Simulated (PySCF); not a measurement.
## Partial charges of `C[Si]([SiH3])([SiH3])[SiH2]CCl`

C2H13ClSi4.
Atom-mapped SMILES: `[CH3:1][Si:2]([SiH3:3])([SiH3:4])[SiH2:5][CH2:6][Cl:7]` (hydrogens: H8, H9, H10 on C1; H11, H12, H13 on Si3; H14, H15, H16 on Si4; H17, H18 on Si5; H19, H20 on C6)

Cartesian coordinates in Å at the GFN2-xTB level; atoms count from 1:
```xyz
20
C2H13ClSi4 angstrom
C     -0.9670   -1.5746   -1.5718
Si    -0.3977   -0.1568   -0.4050
Si    -1.9740   -0.0444    1.3308
Si    -0.3036    1.8013   -1.6963
Si     1.7144   -0.8191    0.3676
C      2.0693    0.2526    1.9168
Cl     1.6928    1.9588    1.5429
H     -0.2748   -1.7154   -2.3971
H     -1.0439   -2.5227   -1.0472
H     -1.9423   -1.3596   -1.9989
H     -2.0715   -1.2920    2.0976
H     -1.6371    1.0052    2.2932
H     -3.3295    0.2449    0.8530
H     -1.3793    1.8548   -2.6934
H     -0.4440    2.9977   -0.8673
H      0.9507    1.9310   -2.4435
H      2.8434   -0.5642   -0.5388
H      1.9294   -2.1953    0.8472
H      1.4499   -0.0192    2.7679
H      3.1095    0.2276    2.2290
```

Density: PBE0/pcSseg-1 (PySCF); schemes: Mulliken, IAO, Hirshfeld and ESP-fitted. Geometry: GFN2-xTB, one conformer, isolated molecule.

Task: What partial charge does each atom carry?

Result: In e:

```json
{"atom": "C1", "environment": "Si-methyl carbon", "Mulliken": "-0.572", "IAO": "-0.676", "Hirshfeld": "-0.212", "ESP-fitted": "-0.639"}
{"atom": "Si2", "environment": "four-coordinate silicon", "Mulliken": "-0.250", "IAO": "+0.182", "Hirshfeld": "+0.128", "ESP-fitted": "+0.209"}
{"atom": "Si3", "environment": "SiH3 silicon", "Mulliken": "+0.296", "IAO": "+0.297", "Hirshfeld": "+0.205", "ESP-fitted": "+0.203"}
{"atom": "Si4", "environment": "SiH3 silicon", "Mulliken": "+0.316", "IAO": "+0.311", "Hirshfeld": "+0.201", "ESP-fitted": "+0.153"}
{"atom": "Si5", "environment": "SiH2 silicon", "Mulliken": "+0.467", "IAO": "+0.471", "Hirshfeld": "+0.234", "ESP-fitted": "+0.359"}
{"atom": "C6", "environment": "sp3 C–Cl carbon", "Mulliken": "-0.492", "IAO": "-0.513", "Hirshfeld": "-0.127", "ESP-fitted": "-0.488"}
{"atom": "Cl7", "environment": "alkyl chlorine", "Mulliken": "-0.161", "IAO": "-0.103", "Hirshfeld": "-0.040", "ESP-fitted": "-0.137"}
{"atom": "H8", "environment": "methyl hydrogen", "Mulliken": "+0.147", "IAO": "+0.154", "Hirshfeld": "+0.041", "ESP-fitted": "+0.170"}
{"atom": "H9", "environment": "methyl hydrogen", "Mulliken": "+0.146", "IAO": "+0.154", "Hirshfeld": "+0.040", "ESP-fitted": "+0.156"}
{"atom": "H10", "environment": "methyl hydrogen", "Mulliken": "+0.149", "IAO": "+0.155", "Hirshfeld": "+0.040", "ESP-fitted": "+0.169"}
{"atom": "H11", "environment": "Si–H hydrogen", "Mulliken": "-0.060", "IAO": "-0.098", "Hirshfeld": "-0.076", "ESP-fitted": "-0.074"}
{"atom": "H12", "environment": "Si–H hydrogen", "Mulliken": "-0.046", "IAO": "-0.094", "Hirshfeld": "-0.077", "ESP-fitted": "-0.082"}
{"atom": "H13", "environment": "Si–H hydrogen", "Mulliken": "-0.053", "IAO": "-0.092", "Hirshfeld": "-0.072", "ESP-fitted": "-0.064"}
{"atom": "H14", "environment": "Si–H hydrogen", "Mulliken": "-0.062", "IAO": "-0.101", "Hirshfeld": "-0.076", "ESP-fitted": "-0.062"}
{"atom": "H15", "environment": "Si–H hydrogen", "Mulliken": "-0.050", "IAO": "-0.094", "Hirshfeld": "-0.078", "ESP-fitted": "-0.048"}
{"atom": "H16", "environment": "Si–H hydrogen", "Mulliken": "-0.054", "IAO": "-0.094", "Hirshfeld": "-0.073", "ESP-fitted": "-0.062"}
{"atom": "H17", "environment": "Si–H hydrogen", "Mulliken": "-0.035", "IAO": "-0.096", "Hirshfeld": "-0.075", "ESP-fitted": "-0.086"}
{"atom": "H18", "environment": "Si–H hydrogen", "Mulliken": "-0.053", "IAO": "-0.103", "Hirshfeld": "-0.075", "ESP-fitted": "-0.100"}
{"atom": "H19", "environment": "methylene hydrogen", "Mulliken": "+0.185", "IAO": "+0.167", "Hirshfeld": "+0.045", "ESP-fitted": "+0.201"}
{"atom": "H20", "environment": "methylene hydrogen", "Mulliken": "+0.182", "IAO": "+0.173", "Hirshfeld": "+0.049", "ESP-fitted": "+0.223"}
```

Mean size of the charges over all atoms: IAO 0.207 e, Mulliken 0.189 e, ESP-fitted 0.184 e, Hirshfeld 0.098 e. Each set sums to the total charge, 0, to within 0.001 e. The Hirshfeld scheme weights the molecular density at each point by an atom's share of the summed free-atom densities. The ESP scheme fits charges at the nuclei, held to the total charge, to the electrostatic potential on points at 1.4 to 2.0 times the van der Waals radii.

Lowest charge. All schemes agree: Mulliken C1 (-0.572); IAO C1 (-0.676); Hirshfeld C1 (-0.212); ESP-fitted C1 (-0.639).

Highest charge. All schemes agree: Mulliken Si5 (+0.467); IAO Si5 (+0.471); Hirshfeld Si5 (+0.234); ESP-fitted Si5 (+0.359).

Task: Sum the charges by element, for elements with more than one atom.

Result: 
```
element  atoms  Mulliken     IAO  Hirshfeld  ESP-fitted
      C      2    -1.064  -1.189     -0.340      -1.127
     Si      4    +0.829  +1.261     +0.769      +0.924
      H     13    +0.396  +0.031     -0.389      +0.341
```

Task: How closely do the schemes follow one another over all atoms?

Result: Correlation coefficient and root-mean-square difference: IAO with ESP-fitted 0.98, 0.055 e; IAO with Hirshfeld 0.92, 0.161 e; Mulliken with IAO 0.92, 0.105 e; Mulliken with ESP-fitted 0.88, 0.117 e; Hirshfeld with ESP-fitted 0.85, 0.150 e; Mulliken with Hirshfeld 0.80, 0.169 e.

These values come from a run that also computed NMR shieldings. The run took 66 s of wall time (grids of density and orbitals included) on an Arm Neoverse V1 with one thread, no GPU, shared host with 32 logical CPUs at a one-minute load of 26, and the process peaked at 0.99 GiB of memory.
